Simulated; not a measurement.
Reaction (redistribution): `N=[CH][AlH][F]` + `O[SiH](S)S` → `N=[CH][AlH][OH]` + `F[SiH](S)S`

Calculated with an electronic-structure code (gas phase, PBE0-D4/def2-TZVP geometries, no zero-point term in ΔE). CBS: MP2 limit from def2 TZ/QZ plus the TZ coupled-cluster correction, frozen cores. DFT in def2-TZVPP. HSE06 is defined as in plane-wave codes. One conformer a species, not always the lowest.

Is it downhill or uphill in electronic energy at CCSD(T)/CBS, and by how much? (An estimate is asked.)

The program gave: Uphill: ΔE = +9.5 kJ/mol.

What do these levels give: LDA (SPW92), BLYP, r2SCAN, PBE0, r2SCAN0, HSE06, HF/def2-TZVPP, SCS-MP2/def2-TZVPP, MP2/def2-QZVPP, SCS-MP2/def2-QZVPP, HF/CBS(def2), CCSD/CBS(def2)? (Estimate.)

The calculation gave: LDA (SPW92) 7.1, BLYP 7.0, r2SCAN 7.5, PBE0 8.9, r2SCAN0 8.3, HSE06 9.0, HF/def2-TZVPP 8.6, SCS-MP2/def2-TZVPP 8.9, MP2/def2-QZVPP 10.2, SCS-MP2/def2-QZVPP 9.5, HF/CBS(def2) 9.0, CCSD/CBS(def2) 9.2 kJ/mol.

Largest T1 diagnostic among the species: 0.013.

Leaving LDA and LC-ωPBE aside and taking each functional with its dispersion term where it has one, the values, not all of them listed here, spread over 4.2 kJ/mol, from B97M-V to revPBE-D4.

Wall times of runs on species here (7 to 8 atoms): revPBE-D4/def2-TZVPP single point (4 runs), 1.8 to 2.9 s each; PBE0-D4/def2-TZVP vibrational analysis (4 runs), 77 s to 2.8 min each. They ran on 2 threads of various Arm Neoverse and Intel Xeon processors. The hosts were shared, and the program was a development build.
